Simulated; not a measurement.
Values are calculated unless marked as measured or tabulated.
Species: Be I. Configuration: [He] 2s2. Level of theory: Dirac Kohn-Sham, exchange-only B88, spin-unpolarised, spherical densities, point nucleus (a radial shooting solver on a logarithmic mesh with Libxc functionals).

X-ray form factor f0, the Fourier transform of the density (f0(0) = 4):

| sin(theta)/lambda (1/angstrom) | f0 (electrons) |
|---|---|
| 0.05 | 3.707 |
| 0.1 | 3.069 |
| 0.15 | 2.471 |
| 0.2 | 2.067 |
| 0.25 | 1.830 |
| 0.3 | 1.690 |
| 0.4 | 1.514 |
| 0.5 | 1.355 |
| 0.6 | 1.188 |
| 0.8 | 0.871 |
| 1 | 0.620 |
| 1.25 | 0.402 |
| 1.5 | 0.264 |
| 2 | 0.122 |

The run behind this took 0.03 s (wall time) on one thread of Intel Xeon Platinum 8375C. The host was shared with other jobs.
